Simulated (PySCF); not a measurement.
Species: C8H9F (charge +1 and doublet state).
SMILES with atom numbers: `[CH3:1][CH2:2][C:3]1=[CH:4][CH:5]=[C:6]([F:7])[CH:8][CH+:9]1` (hydrogens: H10, H11, H12 on C1; H13, H14 on C2; H15 on C4; H16 on C5; H17 on C8; H18 on C9)

Cartesian coordinates in Å at the PBE0-D3(BJ)/def2-SVP level; atoms count from 1:
```
atom  x, y, z in Å
C1     2.570    0.372    0.488
C2     1.603   -0.178   -0.539
C3     0.156   -0.120   -0.252
C4    -0.764   -0.636   -1.233
C5    -2.115   -0.598   -1.028
C6    -2.588   -0.035    0.183
F7    -3.860    0.018    0.390
C8    -1.716    0.477    1.182
C9    -0.366    0.431    0.960
H10    2.408    1.444    0.671
H11    3.600    0.256    0.126
H12    2.499   -0.163    1.447
H13    1.832   -1.238   -0.783
H14    1.744    0.311   -1.528
H15   -0.362   -1.061   -2.157
H16   -2.835   -0.979   -1.756
H17   -2.149    0.892    2.096
H18    0.324    0.820    1.711
```

The hyperfine couplings belong to this conformer and change with its torsions.

Level of theory: UKS B3LYP, IGLO-III on C F, pcH-1 on H, non-relativistic, mean-field spin-orbit, GIAO in PySCF. One conformer (not necessarily the lowest) at the PBE0-D3(BJ)/def2-SVP geometry, without solvent, vibrations or thermal averaging. The SCF solution wasn't tested for stability.

Q: Predict the first-order ENDOR lines of F7, H13/H14, H15/H18, H16/H17 and H10/H11/H12 under fast tumbling at B = 338.4 mT (X band).

A: For S = 1/2 in fast tumbling each set of equivalent nuclei gives two lines, ν± = |νn ± a/2| to first order, with νn = g_N μN B/h and μN/h = 7.62259 MHz/T.

| nuclei | isotope | g_N | νn (MHz) | a_iso (MHz) | lower line (MHz) | upper line (MHz) |
| --- | --- | --- | --- | --- | --- | --- |
| F7 | 19F | 5.2577 | 13.56 | 83.69 | 28.28 | 55.41 |
| H13/H14 | 1H | 5.5857 | 14.41 | 111.04 | 41.11 | 69.93 |
| H15/H18 | 1H | 5.5857 | 14.41 | -5.91 | 11.45 | 17.36 |
| H16/H17 | 1H | 5.5857 | 14.41 | -4.54 | 12.14 | 16.68 |
| H10/H11/H12 | 1H | 5.5857 | 14.41 | 3.29 | 12.76 | 16.06 |

Q: Which pairs are centred on the nuclear Larmor frequency, and which on half the coupling?

A: Centred on νn, since |a| < 2νn: H15/H18, H16/H17 and H10/H11/H12. Centred on |a|/2 and split by 2νn: F7 and H13/H14.

Means are taken over nuclei equivalent by connectivity, which assumes that they swap fast. The three 1H nuclei of mean +3.3 MHz run from -1.2 to 5.6 MHz in the frozen geometry.

The SMILES draws the unpaired electron on C8; the largest computed Mulliken spin population is on C3 (0.39 against 0.05).

The PySCF run behind this (18 atoms in its input) took 2.7 min of wall time on one thread (processor not recorded).
